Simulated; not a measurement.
Someone proposes this structure and relaxes it. [SnO2F]−, start shape: T-shaped, trans F/O.

```xyz
4

Sn    -0.4492     0.0000    -0.0280
F     -0.4492     0.0000     1.8809
O     -0.4492     0.0000    -1.8249
O      1.3477     0.0000    -0.0280
```
Charge -1, spin multiplicity 1.

Problem. Where does a relaxation with PBE0-D3(BJ)/def2-TZVPD with def2 ECPs, restricted as run take it?

Solution. After 8 energy evaluations the energy has fallen by 3.09 eV and the intended bonds are there, in a shape that is planar with angles of 107°, 107° and 145°. The end point (C2v): minimum.

Final geometry:
```xyz
4

Sn     0.1110     0.0000    -0.1909
F     -0.8869     0.0000     1.5255
O     -1.1345     0.0000    -1.5525
O      1.9105     0.0000     0.2178
```

Bonds are judged by distance (1.2 times the sum of covalent radii, 1.32 for bridging hydrogen, 1.5 where pieces are held stiffly; atoms across a flat four-ring of two O, N, S or halogen bridges, and doubly bridged s-block atoms, are not joined).
